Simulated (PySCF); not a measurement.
## Fr⁴⁹⁺: ionisation energy

Fr⁴⁹⁺ [Kr] 4d2 (3F) → Fr⁵⁰⁺ [Kr] 4d1 (2D), as a difference of total energies. All numbers are calculated (PySCF 2.14, the spin-free X2C one-electron Hamiltonian (Gaussian nucleus), in an even-tempered Gaussian basis (18 s from 6.4 bohr⁻², ratio 2.5; 14 p from 8.3 bohr⁻², ratio 2.5; 8 d from 8.3 bohr⁻², ratio 2.5; 4 f from 34 bohr⁻², ratio 2.7; 3 g from 51 bohr⁻², ratio 2.7)). The calculations carry no spin-orbit coupling.

```tsv
method	ionisation energy (eV)
UHF	2682.2
MN15	2683.4
revPBE	2684.0
```

Spin-orbit coupling is strong in these open shells (close to jj coupling). The scalar numbers leave it out and a first-order estimate fails, so it can dominate the gap to the real levels.

Breit and QED terms and the two-electron picture change are absent.

For comparison: 2706 ± 4 eV (theoretical estimate listed by NIST; NIST Atomic Spectra Database, ionization energies).
